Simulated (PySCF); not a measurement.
## Bk²⁺ (berkelium, charge +2): M06-2X calculation

Configuration: [Rn] 5f8 7s1, high-spin 8F determinant (an excited configuration). Computed with PySCF 2.14 in cc-pVDZ-X2C (9s8p6d4f1g, 100 functions), with the spin-free X2C one-electron Hamiltonian (Gaussian nucleus).

```json
{
 "Total energy": "-32080.78 hartree",
 "One-electron energy": "-43400.45 hartree",
 "Hartree (Coulomb) energy": "11860.22 hartree",
 "Exchange-correlation energy": "-540.56 hartree",
 "⟨S²⟩": "15.7554",
 "⟨L²⟩": "12.034",
 "Sum of ⟨r⟩": "51.36 bohr",
 "Sum of ⟨r²⟩": "63.06 bohr²",
 "Traceless quadrupole moment −½Σ⟨3z² − r²⟩ along its main axis": "0.0925 e·bohr²",
 "Langevin diamagnetic susceptibility": "-49.9 ×10⁻⁶ cm³/mol",
 "Time after the integrals": "of the order of 18 core-seconds"
}
```

| shell | electrons | mean orbital energy (hartree) | spread (hartree) | rms radius, mean of both spins (bohr) |
| --- | --- | --- | --- | --- |
| 1s α | 1 | -4845.22931 | 0 | 0.0141 |
| 1s β | 1 | -4845.22741 | 0 | 0.0141 |
| 2s α | 1 | -927.81487 | 0 | 0.0570 |
| 2s β | 1 | -927.81150 | 0 | 0.0570 |
| 2p α | 3 | -764.64199 | 0.00458 | 0.0545 |
| 2p β | 3 | -764.63928 | 0.00417 | 0.0545 |
| 3s α | 1 | -240.25710 | 0 | 0.146 |
| 3s β | 1 | -240.22750 | 0 | 0.146 |
| 3p α | 3 | -195.17577 | 0.02157 | 0.152 |
| 3p β | 3 | -195.14128 | 0.01601 | 0.152 |
| 3d α | 5 | -155.66870 | 0.01766 | 0.140 |
| 3d β | 5 | -155.62865 | 0.00806 | 0.140 |
| 4s α | 1 | -64.36789 | 0 | 0.313 |
| 4s β | 1 | -64.34073 | 0 | 0.313 |
| 4p α | 3 | -49.49297 | 0.03437 | 0.338 |
| 4p β | 3 | -49.46671 | 0.02962 | 0.338 |
| 4d α | 5 | -34.56429 | 0.03210 | 0.353 |
| 4d β | 5 | -34.53600 | 0.02728 | 0.353 |
| 4f α | 7 | -19.56931 | 0.03925 | 0.346 |
| 4f β | 7 | -19.51544 | 0.02813 | 0.346 |
| 5s α | 1 | -15.58563 | 0 | 0.637 |
| 5s β | 1 | -15.49449 | 0 | 0.637 |
| 5p α | 3 | -10.73041 | 0.06590 | 0.718 |
| 5p β | 3 | -10.60255 | 0.04154 | 0.718 |
| 5d α | 5 | -5.64881 | 0.05986 | 0.844 |
| 5d β | 5 | -5.43393 | 0.00618 | 0.844 |
| 6s α | 1 | -3.04669 | 0 | 1.40 |
| 6s β | 1 | -2.90010 | 0 | 1.40 |
| 6p α | 3 | -1.78242 | 0.04154 | 1.72 |
| 6p β | 3 | -1.66409 | 0.03784 | 1.72 |
| 5f α | 7 | -1.08480 | 0.06348 | 1.27 |
| 5f β | 1 | -0.91663 | 0 | 1.27 |
| 7s α | 1 | -0.68246 | 0 | 3.65 |

Spin-orbit coupling, absent here, splits the open shell strongly.

Densities and radii are taken from the X2C orbitals without a picture-change correction, which distorts them close to the nucleus.
